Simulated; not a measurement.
Numerical settings for the nobelium ion No+, [Rn] 5f14 7s1. All-electron calculation, Dirac Kohn-Sham, PBE, spin-unpolarised, spherical densities, point nucleus. Program: a radial shooting solver on a logarithmic mesh with Libxc functionals. The defaults (mesh step 0.008 in ln r, mesh end at 40 bohr or more with all orbitals vanishing there, Anderson mixing 0.5 over 9 steps, residual threshold near 1e-9 with the energy settled to 1e-9 hartree or 1e-11 of itself, here a cap of 98 iterations) give E = -36811.812 hartree and 7s1/2 at -9.813 eV in 16 iterations. Run on one thread of a shared host, so times are rough (Intel(R) Xeon(R) 6975P-C): 0.19 s of CPU time, 0.19 s wall, 16 iterations on 2686 mesh points. Changes against that run (0 stands for a change within the tolerance of the run):

setting                    iterations         converged  E (mhartree)  e(7s1/2) (meV)  CPU (s)
mesh step in ln r 0.12              4                no      diverged               -     0.01
mesh step in ln r 0.02             16               yes      +0.00312               0     0.08
mesh step in ln r 0.012            16               yes             0               0     0.14
mesh end (bohr) 5                  14               yes         +84.8       +2.83e+03     0.17
mesh end (bohr) 3                  15  level above zero     +1.75e+03        +3.3e+04     0.17
residual threshold 1e-05           12               yes             0          -0.015     0.17
residual threshold 0.001           10               yes             0           -1.29     0.14
mixing 0.2                         21               yes             0               0     0.26
linear mixing, mixing 0.8          98                no     +1.15e+05       +1.72e+03      2.8
linear mixing, mixing 0.2          90               yes             0               0     0.77
mixing history 3                   18               yes             0               0     0.23
iteration cap 5                     5                no         +21.4            +173     0.09

Settled on a wrong energy, with an occupied level pushed above zero by the early mesh end: mesh end (bohr) 3 (+1.75 hartree). Apart from these: settings that end as converged yet miss the energy by more than 1 mhartree: mesh end (bohr) 5 (+0.0848 hartree). A mesh that ends early acts as a hard wall.
